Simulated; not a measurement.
Harmonic frequencies (cm⁻¹) at PBE0-D4/def2-TZVP from the program: 43, 53, 62, 102, 144, 254, 321, 484, 499, 576, 636, 727, 739, 845, 943, 954, 958, 988, 1018, 1039, 1168, 1248, 1392, 2062, 2192, 2215, 2219, 2549, 2629, 3600.

Each molecule was computed in one conformer, which needn't be the lowest.

Task: Which molecule is it?
A. `[SiH3]C1[SiH2]S1`
B. `C=NB(N)O`
C. `CCSP`
D. `B[NH][GaH][O][SiH3]`

Result: D.

Wall-clock times of runs on species here: PBE0-D4/def2-TZVP vibrational analysis (4 runs), 1.9 to 3.8 min each. They ran on 2 to 4 threads of AMD EPYC 9B14 or Arm Neoverse V1. Shared hosts; development build.
